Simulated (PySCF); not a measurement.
C₁₁H₁₇N.
InChI=1S/C11H17N/c12-9-10-4-3-7-11(8-10)5-1-2-6-11/h10H,1-8H2/t10-/m0/s1

The closed-shell ground state was solved at several levels (PySCF, density fitting, gas phase, non-relativistic). The structure is a single PBE0-D3(BJ)/def2-SVP conformer in the gas phase; no vibrational or solvent corrections.

| level | basis functions | total energy (Eh) | HOMO (eV) | LUMO (eV) | gap (eV) | dipole (D) |
| --- | --- | --- | --- | --- | --- | --- |
| PBE0/def2-SVPD | 376 | -483.2624 | -8.46 | 0.30 | 8.76 | 3.97 |
| PBE0/pcSseg-1 | 289 | -483.5189 | -8.47 | 0.69 | 9.16 | 3.92 |
| B3LYP/pcJ-1 | 494 | -484.1858 | -8.25 | 0.43 | 8.68 | 3.89 |

Problem. What might PBE/pcSseg-1 (289 basis functions) give for the same quantities?

Solution. Total energy -483.4514 Eh, HOMO -7.16 eV, LUMO -0.27 eV, gap 6.89 eV, dipole 3.80 D.

Problem. Over all these levels, which gives the widest orbital gap and which the narrowest?

Solution. PBE0/pcSseg-1 (global hybrid, 25 % exact exchange) has the widest, 9.16 eV, and PBE/pcSseg-1 (GGA) the narrowest, 6.89 eV. The two share the basis. From the narrowest to the widest the HOMO moves by -1.31 eV and the LUMO by +0.96 eV.

Problem. How far do the dipole and the HOMO energy spread over the levels?

Solution. The dipole runs from 3.80 to 3.97 D (mean 3.89 D) and the HOMO from -8.47 to -7.16 eV.

Wall times with 29 atoms in the input: PBE0/pcSseg-1 NMR shielding, 84 s; PBE/pcSseg-1 NMR shielding, 1.7 min; TDDFT PBE0/def2-SVPD, 2.7 min; B3LYP/pcJ-1 indirect spin-spin coupling, 4.6 min. They ran on 2 threads of Intel Xeon Platinum 8488C. This isn't a like-for-like benchmark. The hosts were shared, so the times are rough.
